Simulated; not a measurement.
The numbers below are computed, except where a source is named.
Initial-state core-level shifts of the hassium ion Hs3+ when its valence configuration changes from [Rn] 5f14 6d4 7s1. Level of theory: scalar-relativistic Kohn-Sham, r2SCAN, spin-polarised, spherical densities, finite nucleus; open shells are filled with parallel spins first (spin-orbit coupling, left out, can overturn this in heavy ions); meta-GGA in the generalised Kohn-Sham scheme; Fermi nuclear charge, rms radius 5.97 fm (estimated from 0.836 A^(1/3) + 0.57 fm) (a radial shooting solver on a logarithmic mesh with Libxc functionals). Shifts are changes of the shell-averaged eigenvalues in eV (positive: less bound); the change of the density at the nucleus, which sets a Mossbauer isomer shift, is in e/bohr^3, on a base of 2.819e+07.

[
 {"valence": "5f14 6d3 7s2", "2s": "-2.763", "4s": "-2.700", "4p": "-2.699", "6s": "-2.540", "density at nucleus": "+1541"},
 {"valence": "5f14 6d4 7p1", "2s": "-2.004", "4s": "-2.011", "4p": "-2.009", "6s": "-1.984", "density at nucleus": "-1616"},
 {"valence": "5f14 6d3.5 7s1.5", "2s": "-1.403", "4s": "-1.372", "4p": "-1.372", "6s": "-1.286", "density at nucleus": "+757"},
 {"valence": "5f14 6d2 7s2 7p1", "2s": "-7.459", "4s": "-7.321", "4p": "-7.318", "6s": "-6.988", "density at nucleus": "+1751"},
 {"valence": "5f14 6d3.5 7s0.5 7p1", "2s": "-3.311", "4s": "-3.284", "4p": "-3.282", "6s": "-3.207", "density at nucleus": "-779"},
 {"valence": "5f13 6d4 7s1 7p1", "2s": "-13.128", "4s": "-13.526", "4p": "-13.464", "6s": "-8.969", "density at nucleus": "+666"},
 {"valence": "5f13 6d5 7p1", "2s": "-10.406", "4s": "-10.879", "4p": "-10.818", "6s": "-6.460", "density at nucleus": "-1123"},
 {"valence": "5f14 6d3.5 7s1 7p0.5", "2s": "-2.316", "4s": "-2.287", "4p": "-2.286", "6s": "-2.225", "density at nucleus": "+35"},
 {"valence": "5f13 6d4 7p2", "2s": "-15.065", "4s": "-15.469", "4p": "-15.406", "6s": "-10.872", "density at nucleus": "-1052"}
]

Timing: 10 timed runs behind this needed 0.29 to 0.33 s of wall time each (median 0.3 s), on one thread (processor not recorded).
